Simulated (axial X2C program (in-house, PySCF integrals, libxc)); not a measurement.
## Spectroscopic constants of AtF

Calculated with an in-house relativistic program for diatomic molecules. Spin-free means the one-electron spin-free X2C Hamiltonian; two-component (2c) means X2C with spin–orbit coupling and atomic mean-field two-electron Coulomb and Gaunt terms, so the difference of the two also holds small scalar two-electron terms. Basis: At dyall-cv3z [12s14p10d5f1g], F dyall-av3z [7s6p3d2f] (cores contracted in-house); Gaussian nuclei, density fitting, unrestricted open shells. Masses: At 209.987 u, F 18.998 u.

The run was started with this input:
```json
{"zs": [85, 9], "q": 0, "bas": ["dyall-cv3z", "dyall-av3z"], "levels": ["PBE0", "HF", "TPSS", "B97-3", "PW91"], "cc": true, "r0": 2.11, "thr": -2.0, "nmax": 140}
```
```bash
python so2c.py task.json out
```

Keys: zs atomic numbers; q charge; bas basis sets; levels methods; cc coupled cluster on or off; r0 starting distance in Å; thr threshold in hartree for freezing inner shells (an s shell follows its p shell); nmax most natural virtual spinors. HF also brings MP2.

State, spin-free: M_S = 0, Λ = 0 (closed shell); electrons by block: σα: 17, σβ: 17, π+α: 10, π+β: 10, π-α: 10, π-β: 10, δ+α: 4, δ+β: 4, δ-α: 4, δ-β: 4, φ+α: 1, φ+β: 1, φ-α: 1, φ-β: 1. Fragments: At + F.

State, 2c: Ω = 0 (closed shell); electrons by block: 1/2: 27, -1/2: 27, 3/2: 14, -3/2: 14, 5/2: 5, -5/2: 5, 7/2: 1, -7/2: 1. Fragments: At + F.

| Hamiltonian | level | Re (Å) | ωe (cm⁻¹) | ωexe (cm⁻¹) | αe (cm⁻¹) | De (eV) | μ (D) |
| --- | --- | --- | --- | --- | --- | --- | --- |
| spin-free | PBE0 | 1.996 | 592.1 | 2.38 | 0.00136 | 2.87 | -2.45 |
| spin-free | HF | 1.964 | 642.5 | 2.25 | 0.00128 | 0.783 | -2.79 |
| spin-free | MP2 | 1.998 | 589.8 | 2.37 | 0.00137 | 3.14 | n/a |
| spin-free | CCSD | 1.991 | 598.1 | 2.42 | 0.00137 | 2.74 | n/a |
| spin-free | CCSD(T) | 2.002 | 580.1 | 2.64 | 0.00144 | n/a | n/a |
| spin-free | TPSS | 2.021 | 563.0 | 2.45 | 0.0014 | 3.21 | -2.36 |
| spin-free | B97-3 | 2.004 | 580.9 | 2.39 | 0.00139 | 2.86 | -2.55 |
| spin-free | PW91 | 2.027 | 553.6 | 2.44 | 0.00141 | 3.40 | -2.40 |
| 2c | PBE0 | 2.050 | 522.4 | 2.35 | 0.00144 | 2.65 | -3.12 |
| 2c | HF | 2.016 | 564.5 | 2.35 | 0.0014 | 0.492 | -3.54 |
| 2c | MP2 | 2.047 | 530.7 | 2.15 | 0.00138 | 2.87 | n/a |
| 2c | CCSD | 2.040 | 534.8 | 2.34 | 0.00143 | 2.45 | n/a |
| 2c | CCSD(T) | 2.052 | 517.9 | 2.38 | 0.00147 | n/a | n/a |
| 2c | TPSS | 2.075 | 497.7 | 2.44 | 0.00148 | 3.01 | -2.97 |
| 2c | B97-3 | 2.061 | 509.9 | 2.36 | 0.00146 | 2.63 | -3.24 |
| 2c | PW91 | 2.087 | 484.1 | 2.39 | 0.00148 | 3.20 | -3.07 |

Correlated methods: 24 electrons correlated (number of frozen shells: At 5 s, 4 p, 2 d, 1 f; F 1 s), 230 virtual spin orbitals or spinors in MP2, 140 natural virtuals in coupled cluster.

Dipoles are positive if F is the positive end.

One determinant describes the state; a PBE0 search over occupations chose it and may have missed a lower one. Closed shells are restricted here (equal orbitals for both partners); the stretched side of such a curve lies too high. De is counted from the lowest determinant-based energies of the atoms at the same level, without counterpoise correction. De is not given where an atomic determinant may have missed its ground term or J level, or where the truncated virtual space spoils (T). CCSD and (T) use frozen natural virtuals with an MP2 correction for the truncation; (T) itself is uncorrected, so its De runs slightly low. The 2c atoms are single determinants rather than J levels; their spin–orbit lowering is only partly caught, and De is too large by that part. This holds for PBE0, TPSS, B97-3, PW91. Without a current term, density functionals place determinants with orbital angular momentum somewhat too high.

Rough cost a point (2c) on 2 thread(s) of a shared host, integrals apart: PBE0 0.8 s, HF 0.5 s, CCSD(T) 80 s, TPSS 0.9 s, B97-3 0.8 s, PW91 0.5 s.

The whole task took 21 min on 2 threads of Arm Neoverse N1, with other jobs on the host.
